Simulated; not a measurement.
Gas-phase electronic energies from the program, PBE0-D4/def2-TZVP geometries. CBS: MP2 limit from def2 TZ/QZ plus the TZ coupled-cluster correction, frozen cores. This one scheme is used for every species. DFT in def2-TZVPP. Elements past krypton have def2 core potentials. For Sb outer-core shells are correlated without core-valence functions, which leaves a few kJ/mol of doubt a bond. One conformer a species, not always the lowest.

Consider the ligand exchange at a P–O bond: `P[O][SbH2]` + `N=CF` → `F/C=N/P` + `[OH][SbH2]`.

`P[O][SbH2]`:

Z-matrix (Å, degrees):
```
P
Sb 1 3.136
O 1 1.640 2 33.4
H 1 1.426 2 122.2 3 52.4
H 1 1.427 2 118.8 3 -60.7
H 2 1.718 1 100.3 3 80.4
H 2 1.712 1 117.8 3 -15.5
```

`N=CF`:

Cartesian coordinates in Å:
```
N -0.378 0.877 -0.004
C 0.077 -0.268 -0.162
F 0.043 -0.837 -1.361
H -0.278 1.171 0.963
H 0.536 -0.943 0.564
```

`F/C=N/P`:

```xyz
7

F    -1.369    1.865    0.832
C    -0.461    0.905    0.707
N    -0.424    0.202   -0.318
P     0.818   -1.019   -0.347
H     0.178    0.864    1.594
H    -0.016   -2.074   -0.804
H     1.273   -0.742   -1.663
```

`[OH][SbH2]`:

Z-matrix (Å, degrees):
```
Sb
O 1 1.974
H 1 1.713 2 94.3
H 1 1.713 2 94.3 3 90.9
H 2 0.960 1 109.6 3 134.5
```

```csv
species,revPBE energy (Eh)
`P[O][SbH2]`,-659.22635
`N=CF`,-193.90982
`F/C=N/P`,-535.80090
`[OH][SbH2]`,-317.33093
```

Problem. Work out ΔE.

Solution. ΔE = (-535.80090) + (-317.33093) − (-659.22635) − (-193.90982) = 0.00434 Eh = +11.4 kJ/mol. CCSD(T)/CBS gives +19.6 kJ/mol.

Problem. What do rigid-rotor, harmonic-oscillator terms from PBE0-D4/def2-TZVP frequencies (298.15 K, 1 bar) make of the CCSD(T)/CBS value? (Estimate.)

Solution. Computed: ΔZPE = -1.6 kJ/mol, ΔH = +18.2 kJ/mol, ΔS = -9 J/(mol·K), ΔG = +20.7 kJ/mol. Modes under 50 cm⁻¹ make the entropy rough.

Largest T1 diagnostic among the species: 0.015.

In def2-TZVPP, CCSD(T) changes the Hartree–Fock value by −6.5 kJ/mol (the triples alone add −1.5 kJ/mol) and MP2 changes it by −7.9 kJ/mol. Leaving LDA and LC-ωPBE aside and taking each functional with its dispersion term where it has one, the values, not all of them listed here, spread over 12.0 kJ/mol, from revPBE-D4 to BHLYP-D4. From BLYP to BHLYP (50 % exact exchange), in def2-TZVPP and without D4, ΔE moves by +4.1 kJ/mol.

Wall times of runs on species here (5 to 7 atoms): revPBE-D4/def2-TZVPP single point (4 runs), 0.65 to 1.6 s each; PBE0-D4/def2-TZVPP single point (4 runs), 0.75 to 2.2 s each; LC-wPBE/def2-TZVPP single point (4 runs), 0.8 to 2.2 s each; BHLYP-D4/def2-TZVPP single point (4 runs), 0.75 to 2.3 s each; CCSD(T)/def2-TZVPP single point (4 runs), 5.5 to 50 s each; PBE0-D4/def2-TZVP vibrational analysis (4 runs), 18 to 74 s each. They ran on 2 threads of various AMD EPYC, Arm Neoverse and Intel Xeon processors. The hosts were shared, and the program was a development build.
